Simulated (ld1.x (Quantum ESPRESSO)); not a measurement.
**nobelium, ultrasoft: configuration errors across variants**

ld1.x (Quantum ESPRESSO) 7.5 input, shortened:

```
&input
   title='No', zed=102., rel=0, dft='PBESOL', iswitch=3,
   config='[Rn] 5f14 6d0 7s1.5 7p0'
 /
 &inputp
   pseudotype=3, tm=.true., lloc=-1, rcloc=2.00,
   nlcc=.true., rcore=0.65,
   which_augfun='PSQ', rmatch_augfun=0.75
 /
8
6S  1  0   2.00   0.00  1.90  2.10  0.0
7S  2  0   1.50   0.00  1.90  2.10  0.0
6P  2  1   6.00   0.00  2.20  2.45  0.0
7P  3  1   0.00   0.00  2.20  2.45  0.0
6D  3  2   0.00   0.00  1.70  2.35  0.0
6D  3  2   0.00   0.05  1.70  2.35  0.0
5F  4  3  14.00   0.00  0.75  0.90  0.0
5F  4  3   0.00  -1.00  0.75  0.90  0.0
 &test
   configts(1)='5f14 6s2 6p6 6d0 7s1.5 7p0'
 /
```

All-electron excitation energies from the reference (eV): (1) 5f14 6s2 6p6 6d0 7s2 7p0 -2.245; (2) 5f14 6s2 6p6 6d0 7s1 7p0 3.389; (3) 5f14 6s2 6p6 6d0 7s0 7p0 13.766.

The overlap operator is not positive definite (basis up to 400 Ry) in “base”, “core correction none”, “core correction a·sin(br)/r model core inside 0.36 bohr”, “core correction a·sin(br)/r model core inside 0.48 bohr”, “core correction a·sin(br)/r model core inside 0.58 bohr”, “core correction a·sin(br)/r model core inside 0.68 bohr”, “core correction a·sin(br)/r model core inside 0.78 bohr”, “core correction a·sin(br)/r model core inside 0.86 bohr”, “core correction a·sin(br)/r model core inside 0.98 bohr”. Such files are unfit for use, however small their errors in these radial tests.

Errors AE − PS in meV (a dash: test not solved or not reliable):

| change | (1) | (2) | (3) | bound ghosts |
| --- | --- | --- | --- | --- |
| base | +0.1 | 0.0 | -1.1 | not determined (overlap not positive) |
| core correction none | – | – | – | not determined (overlap not positive) |
| core correction a·sin(br)/r model core inside 0.36 bohr | +0.1 | 0.0 | -1.1 | not determined (overlap not positive) |
| core correction a·sin(br)/r model core inside 0.48 bohr | +0.1 | 0.0 | -1.1 | not determined (overlap not positive) |
| core correction a·sin(br)/r model core inside 0.58 bohr | +0.1 | 0.0 | -1.1 | not determined (overlap not positive) |
| core correction a·sin(br)/r model core inside 0.68 bohr | +0.1 | 0.0 | -1.1 | not determined (overlap not positive) |
| core correction a·sin(br)/r model core inside 0.78 bohr | 0.0 | 0.0 | -1.2 | not determined (overlap not positive) |
| core correction a·sin(br)/r model core inside 0.86 bohr | +0.1 | 0.0 | -1.1 | not determined (overlap not positive) |
| core correction a·sin(br)/r model core inside 0.98 bohr | 0.0 | 0.0 | -1.0 | not determined (overlap not positive) |

Task: Give the same row for: core correction a·sin(br)/r model core inside 1.08 bohr.

Result: +0.1, 0.0, -1.0; bound ghosts: not determined (overlap not positive). Its overlap operator is not positive definite in a basis up to 400 Ry (lowest eigenvalue p -0.0049), so the file is unfit for use: the generalised eigenproblem breaks down once the basis is large enough, and its test numbers describe a broken file.

Cost: 10 timed runs behind this took 1.9 to 2.3 s of wall time each (median 1.9 s), on one thread (processor not recorded).
